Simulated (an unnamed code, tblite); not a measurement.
Series W(CH)X3: gap (eV) at several levels, gas phase, relaxed structures; the unnamed code, xTB through tblite. Core potentials for W in the def2 sets, no spin–orbit coupling. Names give formal oxidation states. A dash marks a value that wasn't run or was left out as unsound. The structures are stationary points that may keep the symmetry of their start. Remarks come from the PBE and PBE0 runs and from stability tests at other levels; not every state was tested.

```json
{"species": "W(CH)Cl3 (CHCl3W)", "state": "singlet", "geometry": "PBE-D4/def2-SVP", "GFN2-xTB": "1.42", "PBE-D4/def2-SVP": "2.76", "r2SCANh-D4/def2-TZVP": "–", "B3LYP-D4/def2-TZVP": "4.25", "PBE0-D4/def2-TZVP": "4.70", "remarks": "restricted SCF unstable in HF"}
{"species": "W(CH)F3 (CHF3W)", "state": "singlet", "geometry": "r2SCAN-D4/def2-SVP", "GFN2-xTB": "1.18", "PBE-D4/def2-SVP": "3.71", "r2SCANh-D4/def2-TZVP": "4.86", "B3LYP-D4/def2-TZVP": "5.34", "PBE0-D4/def2-TZVP": "5.87", "remarks": "restricted SCF unstable in HF"}
{"species": "W(CH)(OH)3 (CH4O3W)", "state": "singlet", "geometry": "PBE0-D4/def2-SVP", "GFN2-xTB": "2.02", "PBE-D4/def2-SVP": "4.56", "r2SCANh-D4/def2-TZVP": "5.60", "B3LYP-D4/def2-TZVP": "6.03", "PBE0-D4/def2-TZVP": "6.52", "remarks": "restricted SCF unstable in HF"}
{"species": "W(CH)(NH2)3 (CH7N3W)", "state": "singlet", "geometry": "PBE0-D4/def2-SVP", "GFN2-xTB": "2.75", "PBE-D4/def2-SVP": "4.46", "r2SCANh-D4/def2-TZVP": "5.58", "B3LYP-D4/def2-TZVP": "–", "PBE0-D4/def2-TZVP": "6.29", "remarks": "restricted SCF unstable in HF"}
{"species": "W(CH)Me3 (C4H10W)", "state": "singlet", "geometry": "PBE-D4/def2-SVP", "GFN2-xTB": "2.16", "PBE-D4/def2-SVP": "3.42", "r2SCANh-D4/def2-TZVP": "4.39", "B3LYP-D4/def2-TZVP": "4.84", "PBE0-D4/def2-TZVP": "5.29", "remarks": "restricted SCF unstable in HF"}
```

Question: Estimate the column for PBE-D4/def2-TZVP.

Answer: W(CH)Cl3 (CHCl3W) 2.68; W(CH)F3 (CHF3W) 3.62; W(CH)(OH)3 (CH4O3W) 4.43; W(CH)(NH2)3 (CH7N3W) 4.40; W(CH)Me3 (C4H10W) 3.34.

Over the 3 species that have every level, the mean is 1.79 at GFN2-xTB, 3.90 at PBE-D4/def2-SVP, 3.80 at PBE-D4/def2-TZVP, 4.95 at r2SCANh-D4/def2-TZVP, 5.40 at B3LYP-D4/def2-TZVP, 5.89 at PBE0-D4/def2-TZVP. Orbital gaps grow with the share of exact exchange and aren't one observable across functionals.

Cost, on various Arm Neoverse and Intel Xeon processors, for example: r2SCANh-D4/def2-TZVP single point in the unnamed code (4 runs, 6 to 15 atoms), 1.4 to 5.5 s each on 4 threads; r2SCAN-D4/def2-SVP relaxation in the unnamed code (6 atoms), 7.5 s on 4 threads; PBE0-D4/def2-TZVP single point in the unnamed code (15 runs, 6 to 15 atoms), 0.9 to 65 s each on 4 threads. Each time covers all that its run computed. The hosts were shared, so the times are rough. The unnamed code was a development build.
